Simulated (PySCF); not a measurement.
Here is a job for PySCF.
```python
from pyscf import gto, scf, dft, solvent

mol = gto.Mole()
mol.atom = '''
    C     1.78991447   -1.10307186    0.05265901
    Ge    0.04639809   -0.15158912    0.18556666
    C    -1.56585931   -1.04021026    0.94307027
    F     0.37931283    1.16066558    1.34760961
    Cl   -0.41112826    0.86369707   -1.61043203
    H     2.55320922   -0.40579348   -0.28083458
    H     1.71953641   -1.91882714   -0.65923802
    H     2.07105252   -1.49637176    1.02401214
    H    -2.36916300   -0.31358577    1.02525334
    H    -1.88614646   -1.85128415    0.29748338
    H    -1.34219377   -1.43243356    1.92967298
'''
mol.basis = '6-31g'
mol.verbose = 4
mol.build()

mf = dft.RKS(mol)
mf.xc = 'b3lyp'
mf = mf.PCM()
mf.with_solvent.method = 'IEF-PCM'
mf.with_solvent.eps = 7.4257
mf.with_solvent.vdw_scale = 1.4
mf.kernel()
```

Q: Predict the HOMO energy from B3LYP/6-31G, IEF-PCM(tetrahydrofuran) run with PySCF.

A: -8.34 eV

Q: Predict the Mulliken (on the basis functions themselves) charges in atom order from B3LYP/6-31G, IEF-PCM(tetrahydrofuran).

A: C1 -0.67, Ge2 0.87, C3 -0.67, F4 -0.44, Cl5 -0.28, H6 0.20, H7 0.19, H8 0.20, H9 0.20, H10 0.19, H11 0.20

Q: What total energy does B3LYP/6-31G, IEF-PCM(tetrahydrofuran) give?

A: -2716.6199 Eh

Q: Give the HOMO-LUMO gap at the level B3LYP/6-31G, IEF-PCM(tetrahydrofuran).

A: 8.24 eV

Q: Estimate the number of basis functions that B3LYP/6-31G, IEF-PCM(tetrahydrofuran) returns for this input.

A: 79

Q: What is the computed nuclear repulsion energy (B3LYP/6-31G, IEF-PCM(tetrahydrofuran))?

A: 494.3003 Eh
